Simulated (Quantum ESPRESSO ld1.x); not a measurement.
The numbers below are computed, except where a source is named.
Species: Ba. Configuration: [Xe] 6s2.

Level of theory: Dirac Kohn-Sham, PBE, spin-unpolarised, spherical densities, point nucleus; speed of light set to 274.072 atomic units (2 times the physical value, a model run) (ld1.x of Quantum ESPRESSO 7.5).

Energy parts (eV):
part                   energy
total                 -216200
kinetic                219429
electron-nucleus      -515120
Hartree                 84739
exchange-correlation    -5248

Orbitals (lengths in bohr, moments of r in powers of bohr):
| orbital | occ. | eigenvalue (eV) | <1/r> | small-component weight |
|---|---|---|---|---|
| 1s1/2 | 2 | -35955.295 | 56.65 | 1.03e-02 |
| 2s1/2 | 2 | -5565.158 | 13.11 | 2.20e-03 |
| 2p1/2 | 2 | -5249.018 | 13.12 | 2.21e-03 |
| 2p3/2 | 4 | -5160.939 | 12.84 | 2.18e-03 |
| 3s1/2 | 2 | -1174.207 | 4.803 | 6.67e-04 |
| 3p1/2 | 2 | -1039.595 | 4.729 | 6.53e-04 |
| 3p3/2 | 4 | -1022.677 | 4.661 | 6.44e-04 |
| 3d3/2 | 4 | -775.610 | 4.534 | 6.16e-04 |
| 3d5/2 | 6 | -771.680 | 4.514 | 6.13e-04 |
| 4s1/2 | 2 | -229.587 | 2.000 | 2.00e-04 |
| 4p1/2 | 2 | -180.496 | 1.902 | 1.85e-04 |
| 4p3/2 | 4 | -176.974 | 1.880 | 1.82e-04 |
| 4d3/2 | 4 | -92.881 | 1.662 | 1.48e-04 |
| 4d5/2 | 6 | -92.224 | 1.656 | 1.47e-04 |
| 5s1/2 | 2 | -31.912 | 0.7752 | 4.18e-05 |
| 5p1/2 | 2 | -19.226 | 0.6779 | 3.25e-05 |
| 5p3/2 | 4 | -18.748 | 0.6699 | 3.19e-05 |
| 6s1/2 | 2 | -3.156 | 0.2538 | 4.83e-06 |

The highest occupied level is 6s1/2 at -3.156 eV. The density falls to 0.001 e/bohr^3 at r = 5.57 bohr.

Timing: the calculation behind this took 2 s (wall time) on one thread (processor not recorded).
